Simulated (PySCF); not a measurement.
Isomers of CH8GeOSi, mass 137.956 u with the commonest isotopes. Theory: PBE0-D3(BJ)/def2-SVP geometry optimisation, gas phase in PySCF. One conformer each, none proved a minimum here; rigid rotors.

Question: Order these by rotational constant B, smallest first.
A. `[CH3:1][GeH2:2][O:3][SiH3:4]` with C1–Ge2–O3–Si4 -65°
B. `[CH3:1][O:2][SiH2:3][GeH3:4]` with C1–O2–Si3–Ge4 -179°
C. `[OH:1][SiH2:2][CH2:3][GeH3:4]` with H–O1–Si2–C3 -64°, O1–Si2–C3–Ge4 -38°

Answer: B (1253 MHz), C (1582 MHz), A (1770 MHz).

Question: Order these by rotational constant A, largest first.
A. `[CH3:1][O:2][SiH2:3][GeH3:4]` with C1–O2–Si3–Ge4 -179°
B. `[OH:1][SiH2:2][CH2:3][GeH3:4]` with H–O1–Si2–C3 -64°, O1–Si2–C3–Ge4 -38°
C. `[CH3:1][GeH2:2][O:3][SiH3:4]` with C1–Ge2–O3–Si4 -65°

Answer: A (11932 MHz), C (7563 MHz), B (7327 MHz).

Question: Order these by radius of gyration √(Σ m r²/M), smallest first.
A. `[CH3:1][GeH2:2][O:3][SiH3:4]` with C1–Ge2–O3–Si4 -65°
B. `[CH3:1][O:2][SiH2:3][GeH3:4]` with C1–O2–Si3–Ge4 -179°
C. `[OH:1][SiH2:2][CH2:3][GeH3:4]` with H–O1–Si2–C3 -64°, O1–Si2–C3–Ge4 -38°

Answer: A (1.572 Å), C (1.652 Å), B (1.782 Å).

```csv
SMILES,point group,Ia (u·Å²),Ib (u·Å²),Ic (u·Å²),κ,μa (D),μb (D),μc (D)
CO[SiH2][GeH3],–,42.35,403.37,430.31,-0.99,1.08,0.52,0.01
[CH3][GeH2][O][SiH3],C1,66.82,285.47,329.24,-0.92,1.44,0.87,0.48
O[SiH2][CH2][GeH3],C1,68.97,319.53,364.76,-0.93,0.20,0.82,1.60
```

Cost: 3 timed runs behind this (PBE0-D3(BJ)/def2-SVP geometry optimisation; inputs of 12 atoms) needed 1.8 to 2.9 min of wall time each, on one thread of various AMD EPYC, Arm Neoverse and Intel Xeon processors. The hosts were shared with other jobs, which can slow a run.
